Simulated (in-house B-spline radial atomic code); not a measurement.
Radial electron density of neutral berkelium, [Rn] 5f9 7s2. Level of theory: Dirac-Kohn-Sham PBE0, spherical fractional occupations, Fermi nucleus of rms radius 5.81532 fm; calculated with an all-electron radial atomic-structure program (B-spline basis).

Caution: exact exchange at fractional occupations of open shells leaves self-interaction of up to several eV.

Columns: r (bohr), 4πr²n(r) (electrons per bohr), bar.

```
0.000261    4.936 #
0.000331    6.976 ##
 0.00042    9.767 ##
0.000532    13.52 ###
0.000674    18.54 ####
0.000854    25.17 ######
 0.00108    33.73 ########
 0.00137    44.76 ##########
 0.00174    58.54 ##############
  0.0022    74.68 #################
 0.00279    93.27 ######################
 0.00354      113 ##########################
 0.00448    131.6 ##############################
 0.00568    146.5 ##################################
 0.00719    154.6 ####################################
 0.00912    153.9 ####################################
  0.0116    145.9 ##################################
  0.0146    137.1 ################################
  0.0186    136.5 ################################
  0.0235    150.8 ###################################
  0.0298      175 #########################################
  0.0377      190 ############################################
  0.0478    180.6 ##########################################
  0.0606    158.8 #####################################
  0.0768    158.5 #####################################
  0.0973    181.6 ##########################################
   0.123    180.7 ##########################################
   0.156    139.7 ################################
   0.198    119.3 ############################
   0.251    136.5 ################################
   0.318    123.1 ############################
   0.403    74.42 #################
   0.511    49.02 ###########
   0.647    45.21 ##########
    0.82    34.98 ########
    1.04    22.68 #####
    1.32    14.88 ###
    1.67    8.954 ##
    2.11    4.351 #
    2.68    1.873 
     3.4   0.9731 
     4.3   0.5722 
    5.45   0.2646 
    6.91  0.08006 
    8.76  0.01439 
    11.1  0.00135 
    14.1 5.549e-05
```

On this grid the curve has 4 maxima, near 0.00719, 0.0377, 0.0973, 0.251 bohr.

The 5f5/2 radial function P(r) = rR(r), positive near the nucleus, with its small component Q(r) (sign convention: Q ≈ (P' + κP/r)/2c):

| r (bohr) | P | Q |
| --- | --- | --- |
| 0.0186 | 0.001784 | 0.001984 |
| 0.0298 | 0.008369 | 0.005908 |
| 0.0478 | 0.03505 | 0.01507 |
| 0.0768 | 0.1216 | 0.03024 |
| 0.123 | 0.3102 | 0.04159 |
| 0.198 | 0.495 | 0.02957 |
| 0.318 | 0.279 | -0.00322 |
| 0.511 | -0.4549 | -0.02159 |
| 0.82 | -0.9638 | -0.01413 |
| 1.32 | -0.7779 | -0.004146 |
| 2.11 | -0.3779 | -0.0006764 |
| 3.4 | -0.1239 | -4.072e-05 |
| 5.45 | -0.02787 | 1.411e-05 |
| 8.76 | -0.003168 | 3.409e-06 |

Timing: the calculation behind this took 4.6 s on one thread (processor not recorded).
